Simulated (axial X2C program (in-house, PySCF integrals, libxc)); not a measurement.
**Levels of AtCl⁻ by electron attachment to AtCl (EOM-EA-CCSD)**

Calculated with an in-house all-electron X2C program for linear molecules (integrals from PySCF): two-component X2C with atomic mean-field Coulomb and Gaunt terms, Gaussian nuclei, basis At dyall-acv3z, Cl dyall-av3z with contracted cores.

R = 2.485 Å (near the PBE0 minimum at charge 0 of the determinant lowest at the starting distance; the state shown can have its own minimum elsewhere).

Hartree–Fock spinors of AtCl (one of each Kramers pair; a window near the gap, which can cut inner shells):

```
  ω  occupied  ε (eV)                     character
1/2       yes  -25.80   68% At s, 17% Cl s, 7% Cl p
1/2       yes  -14.67            59% At p, 36% Cl p
3/2       yes  -12.72   84% Cl p, 12% At p, 2% At d
1/2       yes  -12.68   80% Cl p, 15% At p, 2% At d
1/2       yes  -11.20   48% At p, 45% Cl p, 3% At d
3/2       yes   -9.34   82% At p, 11% Cl p, 4% Cl d
1/2        no   -0.54  59% At p, 16% Cl p, 10% At d
1/2        no    1.24   63% At s, 26% At p, 6% Cl s
1/2        no    1.48   76% At p, 16% At s, 3% Cl p
3/2        no    1.55             96% At p, 2% Cl p
1/2        no    1.74    85% At p, 5% At s, 5% Cl p
1/2        no    2.97   82% Cl p, 10% At d, 4% Cl d
```

Levels of AtCl⁻ obtained by attaching an electron to AtCl:

| Ω | binding energy (eV) | above lowest (cm⁻¹) | attached spinor | one-particle weight |
| --- | --- | --- | --- | --- |
| 1/2 | 1.359 | 0 | 50% At pσ, 18% Cl pσ, 9% At dσ | 0.95 |
| 1/2 | -0.886 | 18111 | 76% At sσ, 10% At pσ, 8% Cl sσ | 0.98 |
| 1/2 | -1.307 | 21504 | 64% At pπ, 22% At pσ | 0.99 |
| 3/2 | -1.422 | 22436 | 95% At pπ | 0.99 |
| 1/2 | -1.508 | 23126 | 61% At pσ, 29% At pπ | 0.99 |
| 1/2 | -2.633 | 32200 | 81% Cl pσ, 10% At dσ | 0.98 |

Q: What is the splitting of the first π pair in the table, and is it regular or inverted?

A: E(3/2) − E(1/2) = 22436 − 21504 = 932 cm⁻¹ at EOM-EA-CCSD: regular, Ω = 1/2 lower. Splittings at this level can be off by ten to twenty per cent.

Negative binding energies belong to unbound states, resonances or levels that the basis set holds; within some tenths of an eV of zero the sign is not settled.

This point took 18 s on 1 thread of Intel(R) Xeon(R) Platinum 8375C CPU @ 2.90GHz (Ice Lake), on a shared host.

Reference electrons by ω block (each with its −ω partner): 1/2: 30, 3/2: 15, 5/2: 5, 7/2: 1. 14 electrons of AtCl correlated (inner shells frozen), 92 natural virtual spinors (a truncated set); levels can be off by some tenths of an eV. Roots sought by Ω: (1/2: 5, 3/2: 4, 5/2: 2, 7/2: 1); rows need 60 % one-particle weight and stop where some Ω has no more roots. Missing are any skipped roots, higher Ω and states of a further excitation; these come out far too high here and may in truth be low or lowest. T1 of the reference 0.012 (Lee–Taylor). Number of frozen shells: At 5 s, 4 p, 3 d, 1 f; Cl 2 s, 1 p.
